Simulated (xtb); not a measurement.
C₇H₁₅O, charge +3, singlet, geometry from GFN2-xTB of the parent state (a state made from the parent by changing its charge); GFN2-xTB run with xtb.

Input for xtb:
```
$ xtb mol.xyz --gfn 2 --chrg 3 --uhf 0 --json

# file mol.xyz
23

C      4.00968992    -0.06470166     0.26845825
C      2.66327073    -0.42925903    -0.34447779
C      1.51989346     0.22483959     0.43490336
C      0.17478148    -0.13893378    -0.18559280
C     -0.98838738     0.52570477     0.62496721
C     -2.22024204     0.15964867    -0.06346023
C     -2.94335921    -1.06716060     0.27031819
O     -2.68391435     0.84801911    -1.03355735
H      4.16533168     1.01092404     0.24800057
H      4.81065858    -0.53697897    -0.29326076
H      4.06884274    -0.40312467     1.29966351
H      2.53960688    -1.51335776    -0.33379541
H      2.63477745    -0.09805491    -1.38400101
H      1.65516572     1.30755205     0.42788187
H      1.55273665    -0.11199803     1.47186014
H      0.05074078    -1.22183028    -0.17864887
H      0.14811183     0.20060750    -1.22254534
H     -0.81838849     1.60434754     0.63354542
H     -0.95460577     0.13699382     1.64154938
H     -3.57564966    -1.39507534    -0.55279984
H     -3.60083488    -0.85200672     1.12007700
H     -2.27368317    -1.85917911     0.59940602
H     -2.22537731     1.68620017    -1.23917103
```

What the program printed (banner, timings and long lists left out):

```
   ID    Z sym.   atoms
    1    6 C      1-7
    2    8 O      8
    3    1 H      9-23

           -------------------------------------------------
          |                Calculation Setup                |
           -------------------------------------------------

           -------------------------------------------------
          |                 G F N 2 - x T B                 |
           -------------------------------------------------

          ...................................................
          :                      SETUP                      :
          :.................................................:
          :  # basis functions                  47          :
          :  # atomic orbitals                  47          :
          :  # shells                           31          :
          :  # electrons                        46          :
          :  max. iterations                   250          :
          :  Hamiltonian                  GFN2-xTB          :
          :  restarted?                      false          :
          :  GBSA solvation                  false          :
          :  PC potential                    false          :
          :  electronic temp.          300.0000000     K    :
          :  accuracy                    1.0000000          :
          :  -> integral cutoff          0.2500000E+02      :
          :  -> integral neglect         0.1000000E-07      :
          :  -> SCF convergence          0.1000000E-05 Eh   :
          :  -> wf. convergence          0.1000000E-03 e    :
          :  Broyden damping             0.4000000          :
          :  net charge                          3          :
          :  unpaired electrons                  0          :
          ...................................................

 iter      E             dE          RMSdq      gap      omega  full diag
   1    -25.0472232 -0.250472E+02  0.326E+00    0.28       0.0  T
   2    -24.3664461  0.680777E+00  0.465E+00    0.33       1.0  T
   3    -24.9417973 -0.575351E+00  0.263E+00    0.04       1.0  T
   4    -24.9334056  0.839171E-02  0.262E+00    0.47       1.0  T
   5    -25.0571532 -0.123748E+00  0.201E+00    0.33       1.0  T
   6    -25.1047463 -0.475931E-01  0.118E+00    0.13       1.0  T
   7    -25.1459851 -0.412389E-01  0.515E-01    0.07       1.0  T
   8    -25.1339224  0.120628E-01  0.603E-01    0.07       1.0  T
   9    -24.9882786  0.145644E+00  0.179E+00    0.08       1.0  T
  10    -25.1465306 -0.158252E+00  0.402E-01    0.07       1.0  T
  11    -25.1374678  0.906276E-02  0.569E-01    0.09       1.0  T
  12    -25.1519318 -0.144640E-01  0.788E-02    0.05       1.0  T
  13    -25.1521051 -0.173229E-03  0.447E-02    0.05       1.0  T
  14    -25.1520231  0.819645E-04  0.595E-02    0.06       1.0  T
  15    -25.1521893 -0.166175E-03  0.868E-03    0.05       2.4  T
  16    -25.1521870  0.224701E-05  0.956E-03    0.05       2.2  T
  17    -25.1521915 -0.450372E-05  0.163E-03    0.05      12.8  T
  18    -25.1521910  0.531268E-06  0.356E-03    0.05       5.9  T
  19    -25.1521915 -0.477190E-06  0.184E-03    0.05      11.3  T
  20    -25.1521917 -0.175999E-06  0.162E-04    0.05     128.4  T
  21    -25.1521917 -0.641279E-09  0.111E-04    0.05     187.1  T

   *** convergence criteria satisfied after 21 iterations ***

         :::::::::::::::::::::::::::::::::::::::::::::::::::::
         ::                     SUMMARY                     ::
         :::::::::::::::::::::::::::::::::::::::::::::::::::::
         :: total energy             -24.785899321630 Eh    ::
         :: gradient norm              0.121942131895 Eh/a0 ::
         :: HOMO-LUMO gap              0.053047482056 eV    ::
         ::.................................................::
         :: SCC energy               -25.152202985190 Eh    ::
         :: -> isotropic ES            0.689704473082 Eh    ::
         :: -> anisotropic ES         -0.052783522517 Eh    ::
         :: -> anisotropic XC          0.019174508253 Eh    ::
         :: -> dispersion             -0.009694422997 Eh    ::
         :: repulsion energy           0.366303663560 Eh    ::
         :: add. restraining           0.000000000000 Eh    ::
         :: total charge               3.000000000000 e     ::
         :::::::::::::::::::::::::::::::::::::::::::::::::::::

           -------------------------------------------------
          |                Property Printout                |
           -------------------------------------------------

    * Orbital Energies and Occupations

         #    Occupation            Energy/Eh            Energy/eV
      -------------------------------------------------------------
         1        2.0000           -1.2268247             -33.3836
       ...           ...                  ...                  ...
        11        2.0000           -1.0319938             -28.0820
        12        2.0000           -1.0099862             -27.4831
        13        2.0000           -0.9972537             -27.1367
        14        2.0000           -0.9897531             -26.9326
        15        2.0000           -0.9857900             -26.8247
        16        2.0000           -0.9548725             -25.9834
        17        2.0000           -0.9540860             -25.9620
        18        2.0000           -0.9499802             -25.8503
        19        2.0000           -0.9405170             -25.5928
        20        2.0000           -0.9322349             -25.3674
        21        1.9999           -0.9260282             -25.1985
        22        1.9940           -0.9223087             -25.0973
        23        1.4753           -0.9177750             -24.9739 (HOMO)
        24        0.5308           -0.9158256             -24.9209 (LUMO)
        25                         -0.7702432             -20.9594
        26                         -0.4478795             -12.1874
        27                         -0.4192957             -11.4096
        28                         -0.3992555             -10.8643
        29                         -0.3878656             -10.5544
        30                         -0.3699870             -10.0679
        31                         -0.3491349              -9.5004
        32                         -0.3376172              -9.1870
        33                         -0.3295764              -8.9682
        34                         -0.3151729              -8.5763
       ...                                ...                  ...
        47                          0.0021507               0.0585
      -------------------------------------------------------------
                  HL-Gap            0.0019495 Eh            0.0530 eV
             Fermi-level           -0.9167928 Eh          -24.9472 eV

     #   Z          covCN         q      C6AA      α(0)
     1   6 C        3.753    -0.132    23.090     6.852
     2   6 C        3.802    -0.070    21.830     6.652
     3   6 C        3.804    -0.088    22.175     6.704
     4   6 C        3.811    -0.084    22.094     6.691
     5   6 C        3.803    -0.110    22.600     6.768
     6   6 C        2.826     0.258    22.671     7.802
     7   6 C        3.756    -0.154    23.545     6.919
     8   8 O        1.661    -0.147    16.533     5.489
     9   1 H        0.925     0.266     0.818     1.414
    10   1 H        0.925     0.228     0.968     1.539
    11   1 H        0.925     0.265     0.822     1.418
    12   1 H        0.924     0.265     0.820     1.416
    13   1 H        0.924     0.266     0.819     1.415
    14   1 H        0.924     0.215     1.027     1.585
    15   1 H        0.924     0.221     0.999     1.563
    16   1 H        0.925     0.166     1.290     1.776
    17   1 H        0.924     0.160     1.325     1.800
    18   1 H        0.924     0.173     1.244     1.745
    19   1 H        0.925     0.176     1.227     1.733
    20   1 H        0.925     0.270     0.804     1.402
    21   1 H        0.924     0.256     0.854     1.445
    22   1 H        0.925     0.192     1.142     1.671
    23   1 H        0.803     0.408     0.471     1.078

 Mol. C6AA /au·bohr⁶  :       2696.211763
 Mol. C8AA /au·bohr⁸  :      61408.874205
 Mol. α(0) /au        :         76.876257

Wiberg/Mayer (AO) data.
largest (>0.10) Wiberg bond orders for each atom

 ---------------------------------------------------------------------------
     #   Z sym  total        # sym  WBO       # sym  WBO       # sym  WBO
 ---------------------------------------------------------------------------
     1   6 C    3.702 --     2 C    1.138    10 H    0.857    11 H    0.757
                             9 H    0.753
     2   6 C    3.823 --     1 C    1.138     3 C    1.045    12 H    0.751
                            13 H    0.750
     3   6 C    3.873 --     2 C    1.045     4 C    1.030    14 H    0.822
                            15 H    0.814
     4   6 C    3.922 --     3 C    1.030     5 C    0.944    17 H    0.890
                            16 H    0.885
     5   6 C    3.885 --     6 C    1.034     4 C    0.944    19 H    0.909
                            18 H    0.892
     6   6 C    3.849 --     8 O    1.516     7 C    1.154     5 C    1.034
     7   6 C    3.748 --     6 C    1.154    22 H    0.901    21 H    0.806
                            20 H    0.766
     8   8 O    2.511 --     6 C    1.516    23 H    0.802
     9   1 H    0.843 --     1 C    0.753
    10   1 H    0.872 --     1 C    0.857
    11   1 H    0.862 --     1 C    0.757
    12   1 H    0.846 --     2 C    0.751
    13   1 H    0.854 --     2 C    0.750
    14   1 H    0.905 --     3 C    0.822
    15   1 H    0.901 --     3 C    0.814
    16   1 H    0.942 --     4 C    0.885
    17   1 H    0.946 --     4 C    0.890
    18   1 H    0.938 --     5 C    0.892
    19   1 H    0.954 --     5 C    0.909
    20   1 H    0.800 --     7 C    0.766
    21   1 H    0.924 --     7 C    0.806
    22   1 H    0.950 --     7 C    0.901
    23   1 H    0.833 --     8 O    0.802
 ---------------------------------------------------------------------------

Topologies differ in total number of bonds
Writing topology from bond orders to xtbtopo.mol

molecular dipole:
                 x           y           z       tot (Debye)
 q only:        2.589      -0.398       0.407
   full:        2.683      -0.191       0.386       6.907
molecular quadrupole (traceless):
                xx          xy          yy          xz          yz          zz
 q only:       75.861       2.644     -35.003       2.519      -2.974     -40.858
  q+dip:       72.237       1.964     -32.331       1.831      -4.234     -39.906
   full:       73.310       1.436     -33.002       1.360      -3.769     -40.308

           -------------------------------------------------
          | TOTAL ENERGY              -24.785899321630 Eh   |
          | GRADIENT NORM               0.121942131895 Eh/α |
          | HOMO-LUMO GAP               0.053047482056 eV   |
           -------------------------------------------------

normal termination of xtb
```
